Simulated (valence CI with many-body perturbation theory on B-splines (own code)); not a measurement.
Th XXVII: calculated level list

Level of theory: relativistic CI+MBPT: four valence electrons over a frozen Dirac-Fock core [Kr] 4d10 4f14, radial functions for each j: 11 s, 11 p, 10 d, 8 f, 5 g, 2 h, with the one-electron correlation potential Σ1, the two-electron term Σ2, the three-electron term Σ3, Breit, model QED; selected CI, second order for the rest, scaled by the run's own slope (own B-spline code, finite nucleus).

The last digits are not significant, and no measured levels were compared; by estimate large intervals hold to a few tenths of a per cent, small ones and those within an open d or f shell to about a per cent. The list stops below the first excitations out of the core.

Levels 1 to 7 of 7, with energies above the lowest level, (5s^2 5p1/2^2) J=0. "Leading %" is the weight of the configuration and term that name the level; weights of strongly mixed levels are sums over their largest components and can fall short. In the jj column 3d3/2^4 stands for four electrons in 3d with j = 3/2. Lifetimes count E1, E2, E3, M1 and M2 decay at the calculated energies, and are blank where another channel may lead or the interval is too uncertain; long ones can be off by a factor of two.

| No. | Configuration | Term | J | E (cm⁻¹) | Leading % | g | Lifetime | Leading jj |
| --- | --- | --- | --- | --- | --- | --- | --- | --- |
| 1 | 5s²5p² | ³P | 0 | 0 | 70 |  |  | 5s^2 5p1/2^2 (99 %) |
| 2 | 5s²5p² | ³P | 1 | 455180 | 99 | 1.499 | 881 ns | 5s^2 5p1/2 5p3/2 (99 %) |
| 3 | 5s²5p² | ¹D | 2 | 475190 | 63 | 1.179 | 9.40 μs | 5s^2 5p1/2 5p3/2 (99 %) |
| 4 | 5s²5p² | ³P | 2 | 946170 | 63 | 1.317 | 456 ns | 5s^2 5p3/2^2 (99 %) |
| 5 | 5s5p³ | ³P° | 2 | 952770 | 45 | 1.565 | 66.9 ps | 5s 5p1/2^2 5p3/2 (97 %) |
| 6 | 5s²5p² | ¹S | 0 | 989710 | 69 |  | 364 ns | 5s^2 5p3/2^2 (99 %) |
| 7 | 5s5p³ | ³D° | 1 | 1018600 | 36 | 1.078 | 4.20 ps | 5s 5p1/2^2 5p3/2 (95 %) |

The ionisation energy to 5s²5p ²P°1/2 of the next ion comes out as 816.48 eV (NIST: 830 ± 40 eV (theoretical)). All 7 levels together are meant to be complete up to 1092800 cm⁻¹.

A run of the calculation behind this took 1.9 min of wall time on one thread of Arm Neoverse V1. The host was shared, so the time is rough.
